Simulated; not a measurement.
One geometry of C$_{4}$H$_{10}$Si (`C[Si]C(C)C`), several functionals.

```yaml
crystal:
  periodic: [false, false, false]
  atoms:
    - {symbol: C, position_ang: [-1.864044, -1.016908, 0.019372]}
    - {symbol: Si, position_ang: [-0.441198, -1.182866, 1.262959]}
    - {symbol: C, position_ang: [0.730494, 0.188374, 0.622912]}
    - {symbol: C, position_ang: [1.488333, -0.528315, -0.504071]}
    - {symbol: C, position_ang: [0.137729, 1.506604, 0.152152]}
    - {symbol: H, position_ang: [-2.480341, -0.179396, 0.382371]}
    - {symbol: H, position_ang: [-1.564253, -0.762989, -1.001742]}
    - {symbol: H, position_ang: [-2.505837, -1.899302, -0.000441]}
    - {symbol: H, position_ang: [1.448534, 0.386070, 1.427690]}
    - {symbol: H, position_ang: [2.357976, 0.055890, -0.821530]}
    - {symbol: H, position_ang: [0.852030, -0.671877, -1.382340]}
    - {symbol: H, position_ang: [1.864113, -1.514937, -0.203151]}
    - {symbol: H, position_ang: [0.917468, 2.184628, -0.213401]}
    - {symbol: H, position_ang: [-0.570638, 1.358154, -0.667107]}
    - {symbol: H, position_ang: [-0.392067, 2.025969, 0.955628]}
basis:
  gaussian: {orbitals: def2-TZVPP}
hamiltonian: {xc: {name: r2SCANh}, dispersion: d4}
output: {orbitals: {seedname: orbitals}}
```

```sh
$ dft run in.yaml --threads 4 --pin off --events-out ev --progress --plain --max-ram 10444MiB
```

Shortened log:

```
Functional definition: r2SCANh
1598 factors; their error is unknown
mean field evaluation 1: about -12168.4719 eV, gradient 8.5e1 eV
mean field evaluation 2: about -12135.9594 eV, gradient 1.3e2 eV
mean field evaluation 4: about -12185.3925 eV, gradient 1.0e1 eV
mean field evaluation 8: about -12185.6160 eV, gradient 6.7e-1 eV
mean field evaluation 16: about -12185.6165 eV, gradient 6.4e-5 eV
mean field -12185.61651389 eV, -447.8131471778 hartree, gradient 1.8e-5 eV, S^2 0.000000; 0 other end points of the search recorded, 0 dependent functions left out
reference -12185.61652607 eV, -447.8131476254 hartree; 24, 24 occupied and 282, 282 virtual orbitals, 1598 factors
Total energy: -12185.70917537 eV, -447.8165524247 hartree
```

It took 6.5 s on 4 threads of an Arm Neoverse V1 on a shared host, with 0.84 GiB of host memory at the peak.

Changing it to `hamiltonian: {xc: {name: r2SCAN0}, dispersion: d4}` (abridged; 6.5 s):

```
Functional definition: r2SCAN0
mean field evaluation 16: about -12185.3872 eV, gradient 1.2e-4 eV
mean field -12185.38716463 eV, -447.8047187482 hartree, gradient 3.6e-5 eV, S^2 0.000000
Total energy: -12185.48919869 eV, -447.8084684307 hartree
```

The same input with `hamiltonian: {xc: pbe, dispersion: d4}` and forces (abridged; 3.8 s):

```
Functional definition: PBE
mean field evaluation 16: about -12179.0305 eV, gradient 2.2e-2 eV
mean field -12179.03048667 eV, -447.5711151416 hartree, gradient 2.1e-5 eV, S^2 0.000000
Total energy: -12179.37733384 eV, -447.5838615401 hartree
Atom 0 force     0.041633    -0.045466     0.016490 eV/Å
Atom 1 force     0.024170    -0.194310     0.212972 eV/Å
Atom 2 force    -0.024470     0.061533     0.014225 eV/Å
Atom 3 force    -0.019965    -0.046617     0.012840 eV/Å
Atom 4 force    -0.003539     0.011311     0.019815 eV/Å
Atom 5 force    -0.117657     0.156929     0.060263 eV/Å
Atom 6 force     0.048674     0.064130    -0.208650 eV/Å
Atom 7 force    -0.128066    -0.163862    -0.005593 eV/Å
Atom 8 force     0.134940     0.033739     0.162691 eV/Å
Atom 9 force     0.181219     0.117592    -0.061873 eV/Å
Atom 10 force    -0.120732    -0.031621    -0.174896 eV/Å
Atom 11 force     0.080902    -0.199998     0.044586 eV/Å
Atom 12 force     0.150252     0.147044    -0.078768 eV/Å
Atom 13 force    -0.140165    -0.019791    -0.165647 eV/Å
Atom 14 force    -0.107195     0.109387     0.151544 eV/Å
Dipole moment:     0.011872     0.204354    -0.222717 e Å
```

With the line `hamiltonian: {xc: {name: PBE-QIDH}}` (abridged; 9 s):

```
Functional definition: PBE-QIDH
mean field evaluation 16: about -12169.3416 eV, gradient 3.6e-4 eV
mean field -12169.34158681 eV, -447.2150546394 hartree, gradient 1.0e-6 eV, S^2 0.000000; unrestricted orbitals would lower it
9 core orbitals not correlated: weight in the atoms' cores, before any rotation towards them, 1.000 or more for the frozen orbitals, at most 0.000 for the correlated occupied ones
second order -25.09307748 eV of doubles, -0.00000000 eV of singles
Total energy: -12177.70596008 eV, -447.5224396875 hartree
```

The same input with `hamiltonian: {xc: {name: wB97M-V}}` and forces (abridged; 16 s):

```
Functional definition: wB97M-V
mean field evaluation 16: about -12186.2574 eV, gradient 3.2e-4 eV
mean field -12186.25740420 eV, -447.8366994624 hartree, gradient 3.5e-5 eV, S^2 0.000000
Total energy: -12186.25745720 eV, -447.8367014101 hartree
Atom 0 force    -0.019153     0.017191    -0.053266 eV/Å
Atom 1 force     0.003710     0.006418     0.020711 eV/Å
Atom 2 force    -0.015629    -0.101690     0.223773 eV/Å
Atom 3 force     0.133057    -0.056000    -0.155399 eV/Å
Atom 4 force    -0.061280     0.185099    -0.076272 eV/Å
Atom 5 force     0.036050    -0.040945    -0.021521 eV/Å
Atom 6 force    -0.024288    -0.016539     0.063457 eV/Å
Atom 7 force     0.043582     0.065870    -0.000182 eV/Å
Atom 8 force    -0.044359    -0.009178    -0.062658 eV/Å
Atom 9 force    -0.071604    -0.050353     0.014502 eV/Å
Atom 10 force     0.032583     0.012094     0.054052 eV/Å
Atom 11 force    -0.026454     0.067931    -0.024385 eV/Å
Atom 12 force    -0.058608    -0.049439     0.023423 eV/Å
Atom 13 force     0.041986     0.002182     0.048760 eV/Å
Atom 14 force     0.030406    -0.032641    -0.054994 eV/Å
Dipole moment:     0.008579     0.180346    -0.190499 e Å
```

With the line `hamiltonian: {xc: {name: BLYP}, dispersion: d4}` (abridged; 3 s):

```
Functional definition: BLYP
mean field evaluation 16: about -12186.6116 eV, gradient 1.6e-3 eV
mean field -12186.61155650 eV, -447.8497143194 hartree, gradient 6.6e-5 eV, S^2 0.000000
Total energy: -12187.37606222 eV, -447.8778093864 hartree
```
